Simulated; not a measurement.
Reactions of CH8AlNSi (`N[CH]([AlH2])[SiH3]`).

Calculated with an electronic-structure code (gas phase, PBE0-D4/def2-TZVP geometries, no zero-point term in ΔE). CCSD(T)/CBS adds triple-zeta CCSD(T) − MP2 to the extrapolated MP2 energy (def2 sets, frozen cores). This one scheme is used for every species. Functionals use def2-TZVPP. Elements past krypton have def2 core potentials. For I outer-core shells are correlated without core-valence functions, which leaves a few kJ/mol of doubt a bond. One conformer a species, not always the lowest.

```csv
reaction,CCSD(T)/CBS(def2) (eV)
`N[CH]([AlH2])[SiH3]` + `C1=C[SiH2]C1` → `[AlH2][C]1=C[SiH2]C1` + `NC[SiH3]`,?
`N[CH]([AlH2])[SiH3]` + CH₃NH₂ → `CNC(N)[SiH3]` + `[AlH3]`,0.53
`N[CH]([AlH2])[SiH3]` + `OC=S` → `[AlH2][O]C=S` + `NC[SiH3]`,-1.48
`N[CH]([AlH2])[SiH3]` + `CCNC` → `CC[N](C)[AlH2]` + `NC[SiH3]`,?
`N[CH]([AlH2])[SiH3]` + `N[SiH2][SiH3]` → `[AlH2][NH][SiH2][SiH3]` + `NC[SiH3]`,-1.18
`N[CH]([AlH2])[SiH3]` + HI → `[AlH2][I]` + `NC[SiH3]`,-1.70
`N[CH]([AlH2])[SiH3]` + H₂O → `[OH][AlH2]` + `NC[SiH3]`,-1.47
```

(1) Fill in the missing values. (Best estimate.)

Largest T1 diagnostic: 0.018, for `[AlH2][O]C=S`.

Answers

(1) The calculation gave: `N[CH]([AlH2])[SiH3]` + `C1=C[SiH2]C1` → `[AlH2][C]1=C[SiH2]C1` + `NC[SiH3]`: -0.10 eV; `N[CH]([AlH2])[SiH3]` + `CCNC` → `CC[N](C)[AlH2]` + `NC[SiH3]`: -1.00 eV.

Wall times of runs on species here (2 to 15 atoms): PBE0-D4/def2-TZVPP single point (17 runs), 0.2 to 7.5 s each; PBE0-D4/def2-TZVP vibrational analysis (12 runs), 0.8 s to 3 min each. They ran on 2 to 4 threads of various AMD EPYC, Arm Neoverse and Intel Xeon processors (where recorded). Some hosts were shared, so the times are rough. The program was a development build.
